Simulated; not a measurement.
**(HSiO1.5)8 cage, 4-membered prism (charge 0, multiplicity 1)**

Method: PBE-D3(BJ)/def2-SVP.

```yaml
HOMO: -7.20 eV
dipole_moment: 0.00 D
LUMO: -0.38 eV
HOMO–LUMO gap: 6.83 eV
vertical ionisation energy (Delta-SCF): 9.25 eV
total_energy: -3221.1245 Ha
cost: very roughly 20 core-minutes
```

```xyz
28

Si     2.2557     0.0000     1.5950
Si     0.0000     2.2557     1.5950
Si    -2.2557     0.0000     1.5950
Si     0.0000    -2.2557     1.5950
Si     2.2557     0.0000    -1.5950
Si     0.0000     2.2557    -1.5950
Si    -2.2557     0.0000    -1.5950
Si     0.0000    -2.2557    -1.5950
O      1.3592     1.3592     1.9222
O      1.3592    -1.3592     1.9222
O      2.7184     0.0000     0.0000
O     -1.3592     1.3592     1.9222
O      0.0000     2.7184     0.0000
O     -1.3592    -1.3592     1.9222
O     -2.7184     0.0000     0.0000
O      0.0000    -2.7184     0.0000
O      1.3592     1.3592    -1.9222
O      1.3592    -1.3592    -1.9222
O     -1.3592     1.3592    -1.9222
O     -1.3592    -1.3592    -1.9222
H      3.4641     0.0000     2.4495
H      0.0000     3.4641     2.4495
H     -3.4641     0.0000     2.4495
H      0.0000    -3.4641     2.4495
H      3.4641     0.0000    -2.4495
H      0.0000     3.4641    -2.4495
H     -3.4641     0.0000    -2.4495
H      0.0000    -3.4641    -2.4495
```
